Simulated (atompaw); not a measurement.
# What one change does to a pseudopotential (astatine (At), PAW (atompaw))

- Element: astatine (At)
- Generator: atompaw 4.2.0.5
- Type: PAW
- Functional: PBE
- Relativity: non-relativistic
- Frozen core: [Xe] 4f14
- Valence charge: 17
- Reference configuration: 5d10 6s2 6p5
- Partial waves: 6s (bound): rc 2.15 bohr; 6s channel at 3.5 Ry: rc 2.15 bohr; 6p (bound): rc 2.15 bohr; 6p channel at 4.65 Ry: rc 2.15 bohr; 5d (bound): rc 1.15 bohr; 5d channel at -1.45 Ry: rc 1.15 bohr
- Local potential: bessel scheme, radius 1.75 bohr
- Core correction: smooth core density matched at 2.00 bohr
- Augmentation charge: besselshape compensation charge, radius 1.70 bohr; PAW radius 2.15 bohr; waves and projectors: custom polynom gramschmidtortho

Change: core [Xe] 4f14 5d10, valence charge 7; reference 6s1.5 6p5.5; waves now 6s (bound): rc 2.35 bohr; 6s channel at -0.65 Ry: rc 2.35 bohr; 6p (bound): rc 2.35 bohr; 6p channel at 1.9 Ry: rc 2.20 bohr; local potential bessel scheme, radius 1.55 bohr; core correction smooth core density matched at 1.75 bohr; augmentation besselshape compensation charge, radius 1.90 bohr; PAW radius 2.35 bohr; waves and projectors: custom polynom gramschmidtortho.

Cutoffs: the cutoffs (Ry, on a coarse ladder) from which the occupation-weighted sum of valence levels, in a spherical-Bessel basis at the reference potential, stays within 10 and 1 mRy of its value at 400 Ry; they do not see the model core or the augmentation charge, which bear on the density cutoff.

Q: What does the change do?

A: The potential gets softer (90 Ry and 120 Ry → 12 Ry and 18 Ry); the bound ghosts move from s to d, s. The shells moved into the core no longer need plane waves of their own. Several settings change at once here, so the effects cannot be laid on one of them.

```csv
quantity,base,changed
"cutoff, loose",90 Ry,12 Ry
"cutoff, tight",120 Ry,18 Ry
bound ghosts,s,"s, d"
lowest overlap eigenvalue by channel,"s 0.05, p 0.19, d 0.96","s 0.03, p 0.55"
```

 A true bound ghost makes a file unfit for plane-wave use even where its test errors are small: the radial tests pick states by their node count and pass the ghost by. The cutoffs see the waves, projectors and local potential, not the compensation charge or the core.

Timing: of two timed runs behind this, the shorter needed 0.58 s of wall time and the longer 0.7 s, on one thread (processor not recorded).
